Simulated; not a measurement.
The numbers below are computed, except where a source is named.
All-electron atom: Sn in [Kr] 4d10 5s1 5p(1/2: 2, 3/2: 1) (not the ground configuration).

Code: a radial shooting solver on a logarithmic mesh with Libxc functionals. Model: Dirac Kohn-Sham, PBE, spin-unpolarised, spherical densities, finite nucleus; Fermi nuclear charge, rms radius 4.6519 fm.

Energy parts (eV):
part                       energy
total                 -168128.323
kinetic                177024.128
electron-nucleus      -408055.920
Hartree                 67397.967
exchange-correlation    -4494.497

Orbitals (lengths in bohr, moments of r in powers of bohr; <r^-3> diverges for s and p1/2; r(90%) holds 90 % of the orbital's charge):
| orbital | occ. | eigenvalue (eV) | <r^2> | r(90%) | <r^-3> | <r> |
|---|---|---|---|---|---|---|
| 1s1/2 | 2 | -28994.61 | 0.001143 | 0.0522 | - | 0.02905 |
| 2s1/2 | 2 | -4376.973 | 0.01851 | 0.194 | - | 0.1251 |
| 2p1/2 | 2 | -4088.606 | 0.01376 | 0.173 | - | 0.1058 |
| 2p3/2 | 4 | -3857.972 | 0.01507 | 0.181 | 4301 | 0.1112 |
| 3s1/2 | 2 | -845.7369 | 0.1316 | 0.499 | - | 0.3391 |
| 3p1/2 | 2 | -728.5844 | 0.1265 | 0.497 | - | 0.3299 |
| 3p3/2 | 4 | -686.4698 | 0.1350 | 0.512 | 800.6 | 0.3411 |
| 3d3/2 | 4 | -479.4230 | 0.1160 | 0.493 | 125.7 | 0.3125 |
| 3d5/2 | 6 | -470.7303 | 0.1186 | 0.498 | 117.4 | 0.3161 |
| 4s1/2 | 2 | -135.1201 | 0.7584 | 1.18 | - | 0.8186 |
| 4p1/2 | 2 | -96.1743 | 0.8562 | 1.27 | - | 0.8655 |
| 4p3/2 | 4 | -88.6046 | 0.9159 | 1.32 | 143.9 | 0.8951 |
| 4d3/2 | 4 | -27.6882 | 1.406 | 1.69 | 15.52 | 1.087 |
| 4d5/2 | 6 | -26.6428 | 1.444 | 1.71 | 14.31 | 1.102 |
| 5s1/2 | 1 | -11.2545 | 6.407 | 3.51 | - | 2.369 |
| 5p1/2 | 2 | -4.5328 | 10.90 | 4.68 | - | 3.056 |
| 5p3/2 | 1 | -4.0558 | 11.97 | 4.91 | 8.907 | 3.202 |

The highest occupied level is 5p3/2 at -4.056 eV. The electron density at the nucleus is 1.911e+05 e/bohr^3.

The run behind this took 0.18 s (wall time) on one thread (processor not recorded).
